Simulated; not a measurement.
Starting geometry of a relaxation: [GaCl3]+ (intended: bonds Ga1–Cl2, Ga1–Cl3, Ga1–Cl4), every atom displaced at random, sigma 0.20 A.

```xyz
4

Ga     0.2988    -0.0745     0.2334
Cl    -2.0575    -1.1866    -0.3940
Cl     0.1469     1.9101    -0.7829
Cl     1.6118    -0.6490     0.9435
```
Charge +1, spin multiplicity 2.

What does the optimisation end at, by PBE/def2-TZVP, unrestricted?

After 12 energy evaluations the energy has fallen by 5.59 eV and the intended bonds are there. The end point (D3h): minimum.

Final geometry:
Bonds (Å): Ga1–Cl2 2.142, Ga1–Cl3 2.142, Ga1–Cl4 2.142; angles (°): Cl2–Ga1–Cl3 120.0, Cl2–Ga1–Cl4 119.9, Cl3–Ga1–Cl4 120.1.

At the end point <S²> = 0.75. Bonds are judged by distance (1.2 times the sum of covalent radii, 1.32 for bridging hydrogen, 1.5 where pieces are held stiffly; atoms across a flat four-ring of two O, N, S or halogen bridges, and doubly bridged s-block atoms, are not joined).
